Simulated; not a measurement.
Reactions of C₂H₄O₂, SMILES `O=CCO`.

Computed with an electronic-structure code on PBE0-D4/def2-TZVP structures; ΔE is electronic, products minus reactants. CCSD(T)/CBS is the MP2 limit (def2-TZVPP, def2-QZVPP) plus CCSD(T) − MP2 in def2-TZVPP, frozen cores. This one scheme is used for every species, atoms too. DFT in def2-TZVPP. Open shells (•) are unrestricted, without spin–orbit coupling. Spin–orbit coupling would lower the free atoms: a little for C, O. Bonds to Se are less sure, by a few kJ/mol each and by 10 to 20 or more in all where they break to atoms, as the def2 sets lack core-valence functions. Scalar relativity is left out up to krypton. One conformer a species, not always the lowest.

```json
{"reaction": "`O=CCO` + H₂Se → `OC[SeH]` + `C=O`", "ωB97X-V (kcal/mol)": "12.1", "CCSD/CBS(def2) (kcal/mol)": "11.0"}
{"reaction": "`O=CCO` + `FB[SiH3]` → `O=CB(F)[SiH3]` + CH₃OH", "ωB97X-V (kcal/mol)": "4.0", "CCSD/CBS(def2) (kcal/mol)": "2.8"}
{"reaction": "`O=CCO` → 2 C• + 4 H• + 2 O•", "ωB97X-V (kcal/mol)": "775.6", "CCSD/CBS(def2) (kcal/mol)": "760.7"}
{"reaction": "`O=CCO` → `CC(=O)O`", "ωB97X-V (kcal/mol)": "-28.2", "CCSD/CBS(def2) (kcal/mol)": "-27.1"}
{"reaction": "`O=CCO` → `C=C(O)O`", "ωB97X-V (kcal/mol)": "0.2", "CCSD/CBS(def2) (kcal/mol)": "-0.7"}
{"reaction": "`O=CCO` + `NBO` → `OBNCO` + `C=O`", "ωB97X-V (kcal/mol)": "13.0", "CCSD/CBS(def2) (kcal/mol)": "12.6"}
{"reaction": "`O=CCO` → `[CH2]` (triplet) + `O=CO`", "ωB97X-V (kcal/mol)": "86.1", "CCSD/CBS(def2) (kcal/mol)": "81.7"}
{"reaction": "`O=CCO` + `O[SiH2]S` → `O=C[SiH](O)S` + CH₃OH", "ωB97X-V (kcal/mol)": "5.6", "CCSD/CBS(def2) (kcal/mol)": "4.7"}
{"reaction": "`O=CCO` + H₂S → `O=CCS` + H₂O", "ωB97X-V (kcal/mol)": "-4.6", "CCSD/CBS(def2) (kcal/mol)": "-6.5"}
{"reaction": "`O=CCO` + H₂ → `CC=O` + H₂O", "ωB97X-V (kcal/mol)": "-23.0", "CCSD/CBS(def2) (kcal/mol)": "-26.2"}
```

(1) Give the CCSD(T)/CBS values in the same order. (Best estimate.)

Largest T1 diagnostic: 0.016, for `O=CO`.

Answers

(1) The program gave: 10.7, 2.9, 775.2, -27.3, -0.7, 12.6, 84.0, 4.4, -7.2, -25.3 kcal/mol.

Wall-clock times of runs on species here (2 to 11 atoms): PBE0-D4/def2-TZVPP single point (20 runs), 0.05 to 6 s each on 2 to 4 threads; CCSD(T)/def2-QZVPP single point (10 runs), 0.15 s to 8 min each on 2 threads, plus one NVIDIA H100 GPU for 2 of the runs; MP2/def2-QZVPP single point (9 runs), 8 to 46 s each on 2 to 4 threads; PBE0-D4/def2-TZVP vibrational analysis (18 runs), 0.15 s to 3.7 min each on 2 to 4 threads. They ran on various AMD EPYC, Arm Neoverse and Intel Xeon processors (where recorded). Some hosts and some GPUs were shared with other jobs. The program was a development build.
